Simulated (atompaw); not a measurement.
# Logarithmic derivatives: curium (Cm), PAW (atompaw)

| Property | Result |
| --- | --- |
| Element | Cm (Z = 96) |
| Generator | atompaw 4.2.0.5 |
| Type | PAW |
| Functional | LDA (PW92) |
| Relativity | scalar-relativistic |
| Frozen core | [Xe] 4f14 5d10 5f7 |
| Valence charge | 11 |
| Reference configuration | 6s2 6p6 6d1 7s2 7p0 |
| Partial waves | 6s (bound): rc 1.85 bohr; 7s (bound): rc 1.95 bohr; 6p (bound): rc 3.00 bohr; 7p (bound, empty): rc 2.55 bohr; 6d (bound): rc 3.00 bohr; 6d channel at 3.55 Ry: rc 3.00 bohr |
| Local potential | ultrasoft scheme with l = 3 at 0 Ry, radius 2.90 bohr |
| Core correction | smooth core density matched at 2.15 bohr |
| Augmentation charge | sinc compensation charge, radius 2.35 bohr; PAW radius 3.00 bohr; waves and projectors: custom polynom2 7 10 vanderbiltortho |

The phase is arctan(r·u′/u) with u = r·R(r), unwrapped; energies in Ry, scanned from -6 to 5 Ry. A pole is an energy at which the radial function vanishes at the test radius. The pseudo phase is shifted by a multiple of π to meet the all-electron one at the reference energy, and phase errors are pseudo minus all-electron; the curves can meet again beyond the range given. Levels narrower than the energy grid can be missing from the lists of poles.

| channel | radius (bohr) | reference energy (Ry) | poles, all-electron | poles, pseudo | unbroken range about the reference energy with phases within 0.05 rad | phase error 1 Ry above the reference energy (rad) |
| --- | --- | --- | --- | --- | --- | --- |
| s | 3.02 | -0.35 | -4.10, 1.98 | -4.10, 2.19 | below 3.4 | +0.009 |
| p | 3.02 | -0.09 | -1.76, 3.79 | -1.76 | below 0.8 | +0.076 |
| d | 3.02 | -0.16 | 0.73 | 0.77 | the whole range | +0.011 |

Phases in the d channel:

```csv
E (Ry),all-electron,pseudo
-6.00,1.432,1.437
-5.76,1.429,1.434
-5.52,1.426,1.431
-5.28,1.423,1.427
-5.04,1.419,1.424
-4.80,1.415,1.420
-4.56,1.410,1.416
-4.32,1.405,1.411
-4.08,1.400,1.406
-3.84,1.394,1.400
-3.60,1.388,1.394
-3.36,1.381,1.387
-3.12,1.372,1.379
-2.88,1.363,1.370
-2.64,1.352,1.359
-2.40,1.339,1.346
-2.16,1.323,1.331
-1.92,1.303,1.311
-1.68,1.278,1.287
-1.44,1.244,1.253
-1.20,1.194,1.204
-0.96,1.116,1.127
-0.72,0.972,0.983
-0.48,0.631,0.641
-0.24,-0.258,-0.257
0.00,-1.057,-1.054
0.24,-1.354,-1.347
0.48,-1.489,-1.480
0.72,-1.569,-1.559
0.96,-1.626,-1.614
1.20,-1.673,-1.660
1.44,-1.716,-1.702
1.68,-1.762,-1.746
1.92,-1.814,-1.796
2.16,-1.881,-1.861
2.40,-1.975,-1.952
2.64,-2.128,-2.100
2.88,-2.411,-2.378
3.12,-2.963,-2.937
3.36,-3.655,-3.651
3.60,-4.079,-4.079
3.84,-4.292,-4.289
4.08,-4.411,-4.405
4.32,-4.487,-4.478
4.56,-4.539,-4.527
4.80,-4.578,-4.564
```

The atompaw run behind this needed 10 s (wall time) on one thread (processor not recorded).
